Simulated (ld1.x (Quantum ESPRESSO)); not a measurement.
## How hard is this O PAW potential?

oxygen (O), PAW, made with ld1.x (Quantum ESPRESSO) 7.5 (PBE, scalar-relativistic). Core [He], reference 2s2 2p4. Waves: 2s (bound): rcut 0.55, rcutus 0.70 bohr; 2s channel at -1.35 Ry: rcut 0.55, rcutus 0.70 bohr; 2p (bound): rcut 1.20, rcutus 2.00 bohr; 2p channel at -0.35 Ry: rcut 1.20, rcutus 2.00 bohr. Local part: all-electron potential smoothed inside 1.50 bohr (lloc = -1). Core correction: Bessel-smoothed model core inside 0.55 bohr. Augmentation charge: GAUSS, radius 0.65 bohr.

The pseudo-atom Hamiltonian at the reference potential is diagonalised in spherical Bessel functions j_l(qr) that vanish at 20 bohr, with q² up to the cutoff. All-electron valence levels (Ry): 2s -1.7611, 2p -0.6637.

Task: How do the lowest levels (Ry) of each channel move with the cutoff, and are there ghosts?

Result:

| cutoff (Ry) | s #1 | p #1 | p #2 | d #1 | d #2 | f #1 | f #2 | Σ f·Δε (mRy) |
| --- | --- | --- | --- | --- | --- | --- | --- | --- |
| 8 | -1.5985 | -0.5213 | 0.0412 | 0.0792 | 0.1872 | 0.1206 | 0.2624 | 895.3 |
| 18 | -1.6231 | -0.6630 | 0.0395 | 0.0792 | 0.1872 | 0.1206 | 0.2624 | 279.5 |
| 30 | -1.6714 | -0.6636 | 0.0395 | 0.0792 | 0.1872 | 0.1206 | 0.2624 | 180.0 |
| 50 | -1.7427 | -0.6637 | 0.0395 | 0.0792 | 0.1872 | 0.1206 | 0.2624 | 37.0 |
| 70 | -1.7585 | -0.6637 | 0.0395 | 0.0792 | 0.1872 | 0.1206 | 0.2624 | 5.3 |
| 110 | -1.7608 | -0.6637 | 0.0395 | 0.0792 | 0.1872 | 0.1206 | 0.2624 | 0.7 |
| 400 | -1.7612 | -0.6637 | 0.0395 | 0.0792 | 0.1872 | 0.1206 | 0.2624 | 0.0 |

Result: no extra level below or beside the all-electron valence levels (s, p, d, f tested); 10 mRy is reached at 70 Ry and 1 mRy at 90 Ry.

The calculation behind this took 1.9 s on one thread (processor not recorded).
